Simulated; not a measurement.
Results of a calculation; reference values are marked as such.
All-electron atom: Dy3+ in [Xe] 4f9. Level of theory: Dirac Kohn-Sham, LDA (Slater exchange, Perdew-Wang correlation), spin-unpolarised, spherical densities, finite nucleus; open shells fill j = l - 1/2 first; Fermi nuclear charge, rms radius 5.2218 fm (a radial shooting solver on a logarithmic mesh with Libxc functionals).

Spin-orbit splittings of the eigenvalues, e(l+1/2) - e(l-1/2), with zeta = 2 splitting/(2l+1) and mean radii in bohr:

[
 {"shell": "2p", "occ.": "6", "splitting (eV)": "799.2", "zeta (eV)": "532.8", "<r> j=l-1/2": "0.07440", "<r> j=l+1/2": "0.08146"},
 {"shell": "3p", "occ.": "6", "splitting (eV)": "165.9", "zeta (eV)": "110.6", "<r> j=l-1/2": "0.2240", "<r> j=l+1/2": "0.2373"},
 {"shell": "3d", "occ.": "10", "splitting (eV)": "36.25", "zeta (eV)": "14.50", "<r> j=l-1/2": "0.2097", "<r> j=l+1/2": "0.2139"},
 {"shell": "4p", "occ.": "6", "splitting (eV)": "37.37", "zeta (eV)": "24.91", "<r> j=l-1/2": "0.5399", "<r> j=l+1/2": "0.5706"},
 {"shell": "4d", "occ.": "10", "splitting (eV)": "6.787", "zeta (eV)": "2.715", "<r> j=l-1/2": "0.6020", "<r> j=l+1/2": "0.6128"},
 {"shell": "4f", "occ.": "9", "splitting (eV)": "0.9475", "zeta (eV)": "0.2707", "<r> j=l-1/2": "0.8004", "<r> j=l+1/2": "0.8122"},
 {"shell": "5p", "occ.": "6", "splitting (eV)": "5.224", "zeta (eV)": "3.483", "<r> j=l-1/2": "1.417", "<r> j=l+1/2": "1.508"},
 {"shell": "5d", "occ.": "0", "splitting (eV)": "0.4932", "zeta (eV)": "0.1973", "<r> j=l-1/2": "2.083", "<r> j=l+1/2": "2.121"}
]

Timing: the calculation behind this needed 0.22 s on one thread (processor not recorded).
